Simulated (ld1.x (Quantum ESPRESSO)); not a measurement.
# LDA (PZ) TM dataset for At, scalar-relativistic all-electron reference.

* Element: At (Z = 85)
* Generator: ld1.x (Quantum ESPRESSO) 7.5
* Type: norm-conserving Troullier–Martins (Kleinman–Bylander form)
* Functional: LDA (PZ)
* Relativity: scalar-relativistic
* Frozen core: [Kr] 4d10 4f14 5s2
* Valence charge: 23
* Reference configuration: 5p6 5d10 6s1.75 6p5.25
* Partial waves: 6s (bound): rc 1.85 bohr; 5p (bound): rc 1.40 bohr; 5d (bound): rc 1.50 bohr
* Local potential: the d channel
* Core correction: none

Occupied shells without a wave of their own: 6p. They enter only through the test configuration that unscreens the potential.

Poles of the logarithmic derivatives, all-electron (AE) and pseudo (PS). s: poles at 2.0 (AE) and -9.7, 1.8 (PS) Ry. p: poles at -8.5 (AE) and -8.5 (PS) Ry. d: poles at -2.5 (AE) and -2.5 (PS) Ry. Test radius 1.99 bohr.

- Cutoffs needed: 80 Ry and 140 Ry (the cutoffs (Ry, on a coarse ladder) from which the occupation-weighted sum of valence levels, in a spherical-Bessel basis at the reference potential, stays within 10 and 1 mRy of its value at 400 Ry)
- Ghost test: ghost state, extra bound levels that the all-electron valence spectrum of the same l lacks: s at -131.4 eV; a true bound ghost makes a file unfit for plane-wave use (spherical-Bessel basis up to 400 Ry, 20 bohr box)
- Largest excitation error: -46 meV (all-electron minus pseudo) for 5p6 5d9 6s2 6p6, out of 7 test configurations

Timing: the run behind this took 7.7 s (wall time) on one thread (processor not recorded).
